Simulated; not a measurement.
Results of a calculation; reference values are marked as such.
Removal energies from the oganesson ion Og3+, [Rn] 5f14 6d10 7s2 7p(1/2: 2, 3/2: 1), by Delta-SCF beside the eigenvalue of the level emptied. Code: a radial shooting solver on a logarithmic mesh with Libxc functionals. Model: Dirac Kohn-Sham, BLYP, spin-unpolarised, spherical densities, finite nucleus; Fermi nuclear charge, rms radius of each element as measured or else 0.836 A^(1/3) + 0.57 fm. Sub-shells are occupied by j as written (lower j first in brackets).

removed from                                  final configuration  Delta-SCF (eV)  -eigenvalue (eV)
7p3/2                       [Rn] 5f14 6d10 7s2 7p(1/2: 2, 3/2: 0)          32.994            28.587
7p1/2                       [Rn] 5f14 6d10 7s2 7p(1/2: 1, 3/2: 1)          45.511            40.040
7s1/2                       [Rn] 5f14 6d10 7s1 7p(1/2: 2, 3/2: 1)          59.059            53.086
6d5/2         [Rn] 5f14 6d(3/2: 4, 5/2: 5) 7s2 7p(1/2: 2, 3/2: 1)          66.295            59.005

Timing: 5 timed runs behind this took 0.17 s of wall time each, on one thread (processor not recorded).
